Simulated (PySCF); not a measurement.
Al2(mu-OH)2(H)4 (Al2H6O2), SMILES [OH][AlH2].[OH][AlH2] (of the two monomers; the molecule is their bridged dimer), neutral, multiplicity 1. Atoms are numbered in the order given.

```xyz
10

Al     0.0000     0.0000     1.4392
Al     0.0000     0.0000    -1.4392
O      0.0000    -1.1900     0.0000
H      0.0000    -2.1491     0.0000
H      1.3870     0.0000     2.2158
H     -1.3870     0.0000     2.2158
O      0.0000     1.1900     0.0000
H      0.0000     2.1491     0.0000
H      1.3870     0.0000    -2.2158
H     -1.3870     0.0000    -2.2158
```
Charge 0, spin multiplicity 1.

The structure is a stationary point at PBE0-D3(BJ)/def2-SVP. A frequency run showed that this geometry is not a minimum. The isomer is the one that the SMILES or the coordinates give; other isomers of the formula were not compared.

All values below come from TDA-LC-ωPBE/def2-SVPD run with PySCF.

Vertical excitations. The molecule is in vacuum. State labels are in the subgroup D2h.

Task: Give excitation energies, oscillator strengths and character. (Estimate from the structure and the level; the computed values follow.)

Result: 
```json
[
 {"state": "S1", "symmetry": "B1g", "energy (eV)": "6.56", "λ (nm)": "189", "f": "0.000", "main pairs": "HOMO→LUMO 72 %, HOMO−1→LUMO+3 18 %"},
 {"state": "S2", "symmetry": "Au", "energy (eV)": "6.78", "λ (nm)": "183", "f": "0.000", "main pairs": "HOMO−1→LUMO 57 %, HOMO→LUMO+3 32 %"},
 {"state": "S3", "symmetry": "B3u", "energy (eV)": "7.64", "λ (nm)": "162", "f": "0.064", "main pairs": "HOMO→LUMO+1 56 %, HOMO→LUMO+4 30 %"},
 {"state": "S4", "symmetry": "B2g", "energy (eV)": "8.02", "λ (nm)": "155", "f": "0.000", "main pairs": "HOMO−1→LUMO+4 40 %, HOMO−1→LUMO+1 32 %, HOMO→LUMO+8 14 %"},
 {"state": "S5", "symmetry": "B3u", "energy (eV)": "8.20", "λ (nm)": "151", "f": "0.010", "main pairs": "HOMO→LUMO+4 37 %, HOMO−1→LUMO+2 30 %, HOMO→LUMO+1 25 %"},
 {"state": "S6", "symmetry": "B2g", "energy (eV)": "8.24", "λ (nm)": "150", "f": "0.000", "main pairs": "HOMO→LUMO+2 51 %, HOMO−1→LUMO+1 32 %, HOMO−1→LUMO+4 11 %"},
 {"state": "S7", "symmetry": "B3g", "energy (eV)": "8.39", "λ (nm)": "148", "f": "0.000", "main pairs": "HOMO−2→LUMO 80 %"},
 {"state": "S8", "symmetry": "B3u", "energy (eV)": "8.81", "λ (nm)": "141", "f": "0.769", "main pairs": "HOMO→LUMO+5 67 %, HOMO−4→LUMO 13 %"},
 {"state": "S9", "symmetry": "B1g", "energy (eV)": "8.85", "λ (nm)": "140", "f": "0.000", "main pairs": "HOMO−1→LUMO+3 32 %, HOMO→LUMO+7 18 %, HOMO−4→LUMO+1 14 %, HOMO→LUMO 13 %"},
 {"state": "S10", "symmetry": "Au", "energy (eV)": "9.08", "λ (nm)": "137", "f": "0.000", "main pairs": "HOMO→LUMO+3 55 %, HOMO−1→LUMO 38 %"},
 {"state": "T1", "symmetry": "B1g", "energy (eV)": "6.00", "λ (nm)": "207", "f": "0", "main pairs": "HOMO→LUMO 61 %, HOMO−1→LUMO+3 21 %"},
 {"state": "T2", "symmetry": "Au", "energy (eV)": "6.15", "λ (nm)": "202", "f": "0", "main pairs": "HOMO−1→LUMO 50 %, HOMO→LUMO+3 31 %"},
 {"state": "T3", "symmetry": "B3u", "energy (eV)": "7.09", "λ (nm)": "175", "f": "0", "main pairs": "HOMO→LUMO+4 41 %, HOMO−1→LUMO+8 18 %, HOMO→LUMO+1 15 %, HOMO→LUMO+5 9 %"},
 {"state": "T4", "symmetry": "B2g", "energy (eV)": "7.23", "λ (nm)": "172", "f": "0", "main pairs": "HOMO−1→LUMO+4 33 %, HOMO→LUMO+8 28 %, HOMO−1→LUMO+5 13 %, HOMO→LUMO+2 6 %"}
]
```
Triplets are in the Tamm–Dancoff approximation.
